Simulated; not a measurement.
Ra37+, configuration [Kr] 4d10 4f5. All-electron calculation, non-relativistic Kohn-Sham, LDA (Slater exchange, Perdew-Wang correlation), spin-unpolarised, spherical densities, point nucleus; relativity is left out, which matters for an element this heavy. Program: a radial shooting solver on a logarithmic mesh with Libxc functionals. Some entries of the table are withheld. Estimate them.

orbital,occ.,eigenvalue (Ry),<r^2> (bohr^2)
1s,2,-6828.931,0.0003951
2s,2,(1),0.006088
2p,6,-1218.402,(2)
3s,2,-386.8857,(3)
3p,6,(4),0.03339
3d,10,-333.0473,0.02535
4s,2,-160.7123,0.1518
4p,6,-152.1453,0.1506
4d,10,-136.4299,0.1447
4f,5,-115.7466,0.1242
5s,0,-87.18594,0.4725
5p,0,-83.19206,(5)

Answer. 
(1) 2s eigenvalue (Ry): -1257.572
(2) 2p <r^2> (bohr^2): 0.004474
(3) 3s <r^2> (bohr^2): 0.03655
(4) 3p eigenvalue (Ry): -368.1078
(5) 5p <r^2> (bohr^2): 0.4841

The calculation behind this took 0.08 s (wall time) on one thread (processor not recorded).
